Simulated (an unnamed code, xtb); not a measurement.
# Ligand exchange: C2H7BO + In(CH3)2(OH) → CH5BO2 + In(CH3)3

Species: C2H7BO `CBOC`, singlet; In(CH3)2(OH), singlet; CH5BO2 `COBO`, singlet; In(CH3)3 (trimethylindium (TMIn)), singlet. The partners trade CH3 for OH: B–CH3 and In–OH bonds give way to B–OH and In–CH3.

Shapes, held fixed at every level: PBE0-D4/def2-TZVP. Flexible molecules stand in one conformer, not always the lowest. Programs: unnamed code, xtb 6.7.1. Electronic energies: no zero-point or thermal term.

| level | kind | ΔE (kJ/mol) | less CCSD(T)/def2-TZVPP | core time (sum over the molecules) |
| --- | --- | --- | --- | --- |
| GFN1-xTB | semi-empirical | -16.6 | +44.5 | – |
| SPW92/def2-TZVPP | LDA | -60.1 | +1.0 | 19 s |
| PBE-D4/def2-TZVPP | GGA | -51.8 | +9.3 | 37 s |
| BHLYP-D4/def2-TZVPP | global hybrid | -62.1 | -1.0 | 45 s |
| r2SCAN0-D4/def2-TZVPP | global hybrid | -60.9 | +0.2 | 71 s |
| B2PLYP/def2-TZVPP | double hybrid | -55.7 | +5.4 | 76 s |
| MP2/def2-SVP | perturbation theory | -70.5 | -9.4 | – |
| CCSD/def2-TZVPP | coupled cluster or CI | -62.5 | -1.4 | – |
| CCSD(T)/def2-TZVPP | coupled cluster or CI | -61.1 | 0.0 | 35 min |

The highest level, CCSD(T)/def2-TZVPP, gives ΔE = -61.1 kJ/mol; the levels span -70.5 to -16.6. The column of differences is taken from that level and isn't an error. No measured value is set beside it here. For atoms past krypton def2 sets carry core potentials with scalar relativity. Outer-core shells of In are correlated, in sets that cover them unevenly. Core time is wall time times threads, on shared x86 and Arm servers, and rough.

Cost: 43 timed runs behind this, on 1 to 4 threads of various AMD EPYC, Arm Neoverse and Intel Xeon processors (where recorded). For example: PBE0-D4/def2-TZVP vibrational analysis in the unnamed code (2 runs, 9 to 11 atoms), 74 s to 2.5 min each on 2 threads. Some hosts were shared, so the times are rough. The unnamed code was a development build.
